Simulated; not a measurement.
All-electron atom: Am III in [Rn] 5f7 (the NIST ground configuration).

All-electron calculation, scalar-relativistic Kohn-Sham, LDA (Slater exchange, Perdew-Wang correlation), spin-polarised, spherical densities, finite nucleus; open shells are filled with parallel spins first (spin-orbit coupling, left out, can overturn this in heavy ions); Fermi nuclear charge, rms radius 5.9048 fm. Program: a radial shooting solver on a logarithmic mesh with Libxc functionals.

Energy parts (hartree):
| part | energy |
|---|---|
| total | -30350.7920 |
| kinetic | 36125.8976 |
| electron-nucleus | -77202.8250 |
| Hartree | 11211.5715 |
| exchange-correlation | -485.4360 |

Orbitals (lengths in bohr, moments of r in powers of bohr; r(max) is where P^2 peaks; r(90%) holds 90 % of the orbital's charge):
orbital  occ.  eigenvalue (hartree)  r(90%)      <r^2>    r(max)
1s up       1             -4605.475  0.0242  0.0002392  0.007670
1s down     1             -4605.475  0.0242  0.0002392  0.007670
2s up       1             -872.3259  0.0855   0.003558   0.04599
2s down     1             -872.3245  0.0855   0.003558   0.04599
2p up       3             -717.2790  0.0840   0.003232   0.03963
2p down     3             -717.2777  0.0840   0.003232   0.03963
3s up       1             -222.8635   0.207    0.02279    0.1304
3s down     1             -222.8375   0.207    0.02279    0.1304
3p up       3             -180.1380   0.218    0.02473    0.1339
3p down     3             -180.1110   0.218    0.02472    0.1339
3d up       5             -144.6960   0.206    0.02064    0.1096
3d down     5             -144.6743   0.206    0.02064    0.1096
4s up       1             -58.13770   0.435     0.1045    0.2898
4s down     1             -58.11837   0.435     0.1045    0.2898
4p up       3             -44.18832   0.475     0.1229    0.3112
4p down     3             -44.17042   0.475     0.1229    0.3112
4d up       5             -30.73333   0.503     0.1335    0.3139
4d down     5             -30.71369   0.503     0.1335    0.3139
4f up       7             -16.69618   0.515     0.1301    0.2705
4f down     7             -16.66865   0.515     0.1300    0.2706
5s up       1             -13.47178   0.884     0.4389    0.5968
5s down     1             -13.38467   0.882     0.4369    0.5960
5p up       3              -9.08142    1.01     0.5616    0.6649
5p down     3              -8.97157    1.00     0.5585    0.6635
5d up       5              -4.62583    1.20     0.7748    0.7481
5d down     5              -4.49504    1.20     0.7707    0.7457
5f up       7              -0.64256    2.12      2.106    0.9598
5f down     0              -0.51505    2.28      2.381    0.9593
6s up       1              -2.42140    1.96      2.132     1.263
6s down     1              -2.29288    1.99      2.175     1.267
6p up       3              -1.38468    2.48      3.326     1.522
6p down     3              -1.28688    2.55      3.469     1.538

The highest occupied level is 5f up at -17.485 eV. Summed over all electrons, <r^2> = 55.92 bohr^2, which gives a Langevin (diamagnetic) susceptibility term of -44.3 x 10^-6 cm^3/mol. The density falls to 0.001 e/bohr^3 at r = 3.68 bohr.

Timing: the run behind this took 0.36 s of wall time on one thread (processor not recorded).
